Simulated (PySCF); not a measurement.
Species: sesquifulvalene `C1=CC=CC(=C2C=CC=C2)C=C1`, charge 0, multiplicity 1, gas phase. Level: ωB97X-D3(BJ)/def2-SVP // PBE-D3(BJ)/def2-SVP (PySCF).  1 Ha = 27.2114 eV.

```csv
state (all at the geometry of the parent),total energy (Ha)
"parent, N electrons",-463.10326
N − 1 electrons,-462.84355
N + 1 electrons,-463.13116
```

The lowest singlet excitation (Tamm–Dancoff, same level and geometry) is 2.90 eV; the HOMO lies at -7.42 eV against the vacuum level. Excitations are Tamm–Dancoff values on a coarser integration grid. The basis has no diffuse functions, so Rydberg states are missing or too high.

Problem. Work out the vertical ionisation energy, the vertical electron affinity and the fundamental gap. How much is the lowest singlet exciton bound, and how far is −ε(HOMO) from the ionisation energy?

Solution. IE = E(N − 1) − E(N) = 0.25971 Ha = 7.07 eV. EA = E(N) − E(N + 1) = 0.02790 Ha = 0.76 eV. Both are measured against an electron at rest far away. Fundamental gap IE − EA = 6.31 eV. The basis has no diffuse functions, which puts the anion too high, so the affinity is too small and the gap too large. Exciton binding = fundamental gap − S1 = 6.31 − 2.90 = 3.41 eV for the lone molecule; screening in a film lowers it. IE − (−ε(HOMO)) = 7.07 − 7.42 = -0.35 eV, which is zero for the exact functional.
